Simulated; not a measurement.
Values are calculated unless marked as measured or tabulated.
Ts I, configuration [Rn] 5f14 6d10 7s2 7p5 (a chosen configuration; the ground configuration is not known). Code: a radial shooting solver on a logarithmic mesh with Libxc functionals. Model: scalar-relativistic Kohn-Sham, LDA (Slater exchange, Perdew-Wang correlation), spin-polarised, spherical densities, point nucleus; open shells are filled with parallel spins first (spin-orbit coupling, left out, can overturn this in heavy ions).

Unscreened Slater integrals over Kohn-Sham orbitals (eV). They are taken over the spin-up orbitals.

F0(7p,7p): 8.6514
F2(7p,7p): 4.6708
F0(7p,7s): 10.108
G1(7p,7s): 4.5960
F0(7p,6d): 10.650
F2(7p,6d): 3.5772
G1(7p,6d): 1.4130
G3(7p,6d): 1.1725
F0(7s,7s): 13.233
F0(7s,6d): 14.889
G2(7s,6d): 5.0317
F0(6d,6d): 18.135
F2(6d,6d): 9.7694
F4(6d,6d): 6.6378

Derived for the open shells (J is the average intra-shell exchange parameter used in DFT+U). 7p: J = F2/5 = 0.9342 eV.

Cost: the run behind this took 0.62 s on one thread (processor not recorded).
